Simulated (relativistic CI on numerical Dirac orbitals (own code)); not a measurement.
# Line list: Forbidden lines, Cf46+

Computed by Dirac-Coulomb-Breit CI, KLI orbitals optimised for each configuration, a model potential for QED, unscaled Slater integrals (own radial code, finite nucleus).

CI space (outside the closed core [Ar] 3d10 4p6 4d10): 4s²4f⁶, 4s²4f⁵5s, 4s²4f⁵5p, 4s4f⁷, 4s²4f⁵6s. Levels of other configurations are missing.

| λ vac (Å) | Lower | Upper | Type | A (s⁻¹) | gf | Branching (%) |
| --- | --- | --- | --- | --- | --- | --- |
| 431.27 | 4s²4f⁶ ⁵D1 [2] | 4s²4f⁶ ⁵D2 [18] | M1 | 4.91e+03 | 6.84e-07 | 11.0 |
| 483.27 | 4s²4f⁶ ³H6 [4] | 4s²4f⁶ ³K7 [29] | M1 | 2.38e+03 | 1.25e-06 | 47.3 |
| 521.56 | 4s²4f⁶ ⁷F2 [3] | 4s²4f⁶ ⁵G2 [22] | M1 | 4.70e+04 | 9.58e-06 | 42.0 |
| 542.12 | 4s²4f⁶ ⁷F2 [3] | 4s²4f⁶ ³F3 [20] | M1 | 2.50e+03 | 7.71e-07 | 12.1 |
| 546.37 | 4s²4f⁶ ⁷F4 [6] | 4s²4f⁶ ³H4 [32] | M1 | 1.02e+04 | 4.10e-06 | 13.9 |
| 553.94 | 4s²4f⁶ ⁷F3 [5] | 4s²4f⁶ ⁵G3 [27] | M1 | 2.11e+04 | 6.81e-06 | 20.7 |
| 560.70 | 4s²4f⁶ ⁵G5 [7] | 4s²4f⁶ ³H4 [32] | M1 | 5.30e+04 | 2.25e-05 | 72.5 |
| 572.06 | 4s²4f⁶ ⁷F3 [5] | 4s²4f⁶ ³G4 [25] | M1 | 1.57e+04 | 6.92e-06 | 75.2 |
| 582.87 | 4s²4f⁶ ⁷F2 [3] | 4s²4f⁶ ⁵D2 [18] | M1 | 1.10e+04 | 2.81e-06 | 24.7 |
| 592.92 | 4s²4f⁶ ⁵G5 [7] | 4s²4f⁶ ⁵I6 [30] | M1 | 1.98e+04 | 1.36e-05 | 91.8 |
| 600.47 | 4s²4f⁶ ⁵D1 [2] | 4s²4f⁶ ⁷F2 [9] | M1 | 1.23e+05 | 3.33e-05 | 90.6 |
| 609.86 | 4s²4f⁶ ⁷F3 [5] | 4s²4f⁶ ⁵G2 [22] | M1 | 5.82e+04 | 1.62e-05 | 52.0 |
| 617.37 | 4s²4f⁶ ³H6 [4] | 4s²4f⁶ ³H5 [17] | M1 | 5.67e+04 | 3.56e-05 | 92.4 |
| 618.33 | 4s²4f⁶ ⁷F4 [6] | 4s²4f⁶ ⁵G3 [27] | M1 | 8.00e+04 | 3.21e-05 | 78.4 |
| 620.03 | 4s²4f⁶ ⁷F4 [6] | 4s²4f⁶ ³H5 [26] | M1 | 3.32e+04 | 2.10e-05 | 90.9 |
| 623.04 | 4s²4f⁶ ⁵G5 [7] | 4s²4f⁶ ³I6 [28] | M1 | 2.97e+04 | 2.25e-05 | 84.6 |
| 638.16 | 4s²4f⁶ ⁷F3 [5] | 4s²4f⁶ ³F3 [20] | M1 | 1.71e+04 | 7.30e-06 | 82.9 |
| 680.65 | 4s²4f⁶ ⁵D1 [2] | 4s²4f⁶ ⁷F0 [8] | M1 | 2.12e+05 | 1.47e-05 | 100.0 |
| 688.76 | 4s²4f⁶ ⁵G5 [7] | 4s²4f⁶ ³H6 [24] | M1 | 1.49e+03 | 1.37e-06 | 16.3 |
| 695.39 | 4s²4f⁶ ⁷F3 [5] | 4s²4f⁶ ⁵D2 [18] | M1 | 2.63e+04 | 9.52e-06 | 58.7 |
| 704.53 | 4s²4f⁶ ⁷F2 [3] | 4s²4f⁶ ⁷F1 [12] | M1 | 9.68e+04 | 2.16e-05 | 93.8 |
| 708.96 | 4s²4f⁶ ³H6 [4] | 4s²4f⁶ ⁵L7 [14] | M1 | 5.16e+04 | 5.84e-05 | 99.5 |
| 715.42 | 4s²4f⁶ ⁷F4 [6] | 4s²4f⁶ ⁵H4 [21] | M1 | 1.10e+04 | 7.62e-06 | 59.6 |
| 740.20 | 4s²4f⁶ ⁵G5 [7] | 4s²4f⁶ ⁵H4 [21] | M1 | 6.79e+03 | 5.02e-06 | 36.7 |
| 773.04 | 4s²4f⁶ ⁷F2 [3] | 4s²4f⁶ ⁷F3 [11] | M1 | 4.91e+04 | 3.08e-05 | 69.0 |
| 828.08 | 4s²4f⁶ ³P0 [1] | 4s²4f⁶ ⁵D1 [2] | M1 | 7.02e+04 | 2.17e-05 | 100.0 |
| 833.06 | 4s²4f⁶ ⁷F3 [5] | 4s²4f⁶ ⁷F4 [13] | M1 | 2.27e+04 | 2.13e-05 | 42.8 |
| 837.26 | 4s²4f⁶ ⁵G5 [7] | 4s²4f⁶ ³H5 [17] | M1 | 4.35e+03 | 5.03e-06 | 7.1 |
| 881.83 | 4s²4f⁶ ³H6 [4] | 4s²4f⁶ ⁵G6 [10] | M1 | 6.15e+04 | 9.33e-05 | 96.7 |
| 927.84 | 4s²4f⁶ ⁷F4 [6] | 4s²4f⁶ ⁷F5 [15] | M1 | 1.18e+04 | 1.68e-05 | 22.0 |
| 941.38 | 4s²4f⁶ ⁷F2 [3] | 4s²4f⁶ ⁷F2 [9] | M1 | 1.23e+04 | 8.15e-06 | 9.0 |
| 969.95 | 4s²4f⁶ ⁵G5 [7] | 4s²4f⁶ ⁷F5 [15] | M1 | 4.12e+04 | 6.39e-05 | 76.8 |
| 984.27 | 4s²4f⁶ ⁷F3 [5] | 4s²4f⁶ ⁷F3 [11] | M1 | 2.05e+04 | 2.09e-05 | 28.8 |
| 987.76 | 4s²4f⁶ ⁷F4 [6] | 4s²4f⁶ ⁷F4 [13] | M1 | 2.76e+04 | 3.63e-05 | 52.0 |
| 1035.6 | 4s²4f⁶ ⁵G5 [7] | 4s²4f⁶ ⁷F4 [13] | M1 | 2.66e+03 | 3.86e-06 | 5.0 |
| 1115.5 | 4s²4f⁶ ⁵G6 [10] | 4s²4f⁶ ³I6 [28] | M1 | 3.86e+03 | 9.37e-06 | 11.0 |
| 1169.5 | 4s²4f⁶ ⁷F2 [9] | 4s²4f⁶ ⁵G2 [22] | M1 | 6.37e+03 | 6.53e-06 | 5.7 |
| 1345.4 | 4s²4f⁶ ⁵G6 [10] | 4s²4f⁶ ³H6 [24] | M1 | 6.06e+03 | 2.14e-05 | 66.4 |
| 1366.0 | 4s²4f⁶ ⁷F3 [11] | 4s²4f⁶ ³G4 [25] | M1 | 4.44e+03 | 1.12e-05 | 21.3 |
| 1411.2 | 4s²4f⁶ ⁵G5 [7] | 4s²4f⁶ ⁵G6 [10] | M1 | 2.09e+03 | 8.12e-06 | 3.3 |
| 1423.9 | 4s²4f⁶ ⁵L7 [14] | 4s²4f⁶ ³L8 [31] | M1 | 1.47e+03 | 7.58e-06 | 86.2 |
| 1518.1 | 4s²4f⁶ ⁵L7 [14] | 4s²4f⁶ ³K7 [29] | M1 | 1.54e+03 | 7.97e-06 | 30.6 |
| 1658.1 | 4s²4f⁶ ⁵D1 [2] | 4s²4f⁶ ⁷F2 [3] | M1 | 8.75e+03 | 1.80e-05 | 99.9 |
| 1665.5 | 4s²4f⁶ ⁷F4 [13] | 4s²4f⁶ ³H5 [26] | M1 | 3.02e+03 | 1.38e-05 | 8.3 |
| 1807.4 | 4s²4f⁶ ⁷F0 [8] | 4s²4f⁶ ⁷F1 [12] | M1 | 4.86e+03 | 7.14e-06 | 4.7 |

Terms are leading LS components. Brackets give the number of a level in order of energy, since labels repeat. The list gives strong lines, with weight on those to low levels, among the lowest 200 of 2909 levels, so that lines to higher ones, which can be the strongest, are missing. Levels whose partners in the same complex of configurations lie outside the list can be far off, and so can their lines. Rates are taken at the computed energies, electric ones in the length gauge.

At this charge energies of transitions that change n are usually good to better than 1 %, and those within a shell (Δn = 0) to a few per cent.

LS names give the leading component of a level, which can be under half, so a name can repeat, a term be missing and a line seem to break the LS rules.

Cost: the run behind this took 1.4 s (wall time) on one thread (processor not recorded).
